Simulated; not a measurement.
Start from `OB(O)CF` and change one atom or group to get `O[B](O)[SbH2]`.

PBE0-D4/def2-TZVP geometries, multiplicity 1. Each molecule was computed in one conformer, which needn't be the lowest.

Elements past krypton have def2 core potentials.

```json
{"property": "LUMO energy (PBE0/def2-TZVPP) / eV", "`OB(O)CF`": "0.14"}
{"property": "LUMO energy (PBE/def2-TZVPP) / eV", "`OB(O)CF`": "-0.71"}
{"property": "size of the dipole moment (ωB97M-V/def2-TZVPP) / D", "`OB(O)CF`": "3.73"}
{"property": "HOMO–LUMO gap (ωB97M-V/def2-TZVPP) / eV", "`OB(O)CF`": "12.75"}
{"property": "HOMO–LUMO gap (B3LYP/def2-TZVPP) / eV", "`OB(O)CF`": "8.33"}
{"property": "size of the dipole moment (B3LYP/def2-TZVPP) / D", "`OB(O)CF`": "3.71"}
```

(1) Give the same properties after the change, and the shifts. (Estimate.)

## Answers

(1) Computed: 
| property | `O[B](O)[SbH2]` | shift |
| --- | --- | --- |
| LUMO energy (PBE0/def2-TZVPP) / eV | -0.02 | -0.16 |
| LUMO energy (PBE/def2-TZVPP) / eV | -0.85 | -0.14 |
| size of the dipole moment (ωB97M-V/def2-TZVPP) / D | 3.51 | -0.22 |
| HOMO–LUMO gap (ωB97M-V/def2-TZVPP) / eV | 10.28 | -2.47 |
| HOMO–LUMO gap (B3LYP/def2-TZVPP) / eV | 6.28 | -2.05 |
| size of the dipole moment (B3LYP/def2-TZVPP) / D | 3.39 | -0.32 |

With PBE0 the HOMO rises by 2.02 eV and the LUMO falls by 0.16 eV, so the gap narrows by about 2.18 eV. PBE moves the HOMO by 1.27 eV and ωB97M-V by 2.37 eV. The zero-point energy changes by -44.4 kJ/mol with -3 modes. Dipoles are sizes alone; their direction can turn.

B3LYP here is the variant with VWN-RPA as its local correlation; programs differ in this.

Spin–orbit coupling is left out; it splits and shifts lone-pair levels of the heavy atoms by tenths of an eV.

Positive LUMOs are unbound, so they and the gaps depend on the basis.

Wall-clock times of runs on species here (8 to 9 atoms): PBE0-D4/def2-TZVPP single point (2 runs), 3.3 to 3.4 s each; B97M-V/def2-TZVPP single point (2 runs), 11 to 12 s each; wB97M-V/def2-TZVPP single point (2 runs), 12 to 13 s each; PBE0-D4/def2-TZVP relaxation (2 runs), 29 to 47 s each; PBE0-D4/def2-TZVP vibrational analysis (2 runs), 2.2 to 2.3 min each. They ran on 2 threads of Arm Neoverse V1. The hosts were shared with other jobs. The program was a development build.
